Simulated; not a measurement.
Results of a calculation; reference values are marked as such.
Q: Species: Pa72+. Configuration: [Ar] 4s1 (not the ground configuration). Code: a radial shooting solver on a logarithmic mesh with Libxc functionals. Model: scalar-relativistic Kohn-Sham, r2SCAN, spin-polarised, spherical densities, finite nucleus; open shells are filled with parallel spins first (spin-orbit coupling, left out, can overturn this in heavy ions); meta-GGA in the generalised Kohn-Sham scheme; Fermi nuclear charge, rms radius 5.6995 fm. Some entries of the table are withheld. Estimate them.

orbital  occ.  eigenvalue (eV)  <r^2> (bohr^2)
1s up       1        -119155.1       0.0002701
1s down     1        -119153.0       0.0002701
2s up       1        -27056.98        0.003973
2s down     1        -27055.35        0.003973
2p up       3              (1)        0.003511
2p down     3              (2)        0.003510
3s up       1        -10563.19         0.02308
3s down     1        -10560.06         0.02308
3p up       3        -9561.386         0.02384
3p down     3        -9557.855         0.02382
4s up       1        -5499.481             (3)
4s down     0        -5456.769             (4)

A: 
(1) 2p up eigenvalue (eV): -23584.03
(2) 2p down eigenvalue (eV): -23582.40
(3) 4s up <r^2> (bohr^2): 0.08210
(4) 4s down <r^2> (bohr^2): 0.08191

Run time: the calculation behind this took 0.15 s of wall time on one thread (processor not recorded).
